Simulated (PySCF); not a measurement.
## A survey of ¹⁷O NMR shifts

PySCF calculation with GIAO PBE0/pcSseg-1 shieldings and coordinates at the GFN2-xTB level; no relativistic terms, single conformer, gas phase, rapidly exchanging positions averaged.

Shieldings were converted by a linear fit to measured shifts: ¹⁷O (scatter 10.7 ppm rms, 12.2 ppm with the 3 outliers that the fit left out vs liquid water, solution or neat liquid). A few per cent of atoms miss by over 2 rms, more outside the fitted compound classes.

(1) Give the ¹⁷O shifts of `C=C1O[Si@@H](C#N)C=C[C@@H]1O`, `CC[P@](C)(=O)COC`, `C=C[C@H]1C[P@@H](=O)C1`, `C=CCC(=C)CO`, `COC1=C(C)P1C`.

(2) Match the shifts 548.1, 74.1, 33.1 ppm to `CCOc1cccnc1`, `CC[P@H](=O)CC(C)C`, `C/C=P\CC(C)=O`.

## Answers

(1) 
| compound | environment | δ (ppm) |
| --- | --- | --- |
| [CH2:1]=[C:2]1[O:3][Si@@H:4]([C:5]#[N:6])[CH:7]=[CH:8][C@@H:9]1[OH:10] | O3: oxygen bonded to C, Si, in a 6-membered ring | 45.0 |
| [CH2:1]=[C:2]1[O:3][Si@@H:4]([C:5]#[N:6])[CH:7]=[CH:8][C@@H:9]1[OH:10] | O10: alcohol oxygen | 31.7 |
| [CH3:1][CH2:2][P@:3]([CH3:4])(=[O:5])[CH2:6][O:7][CH3:8] | O5: P=O oxygen | 37.7 |
| [CH3:1][CH2:2][P@:3]([CH3:4])(=[O:5])[CH2:6][O:7][CH3:8] | O7: ether oxygen | -30.9 |
| C=C[C@H]1C[P@@H](=O)C1 | P=O oxygen | 89.5 |
| C=CCC(=C)CO | alcohol oxygen | 5.0 |
| COC1=C(C)P1C | ether oxygen | 36.1 |

(2) 548.1: C/C=P\CC(C)=O (ketone oxygen); 74.1: CCOc1cccnc1 (ether oxygen); 33.1: CC[P@H](=O)CC(C)C (P=O oxygen).

Timing: 8 timed runs behind this (PBE0/pcSseg-1 NMR shielding; inputs of 16 to 23 atoms) took 18 s to 2.6 min of wall time each (median 32 s), on one thread of various Arm Neoverse and Intel Xeon processors (where recorded). Some hosts were shared with other jobs, which can slow a run.
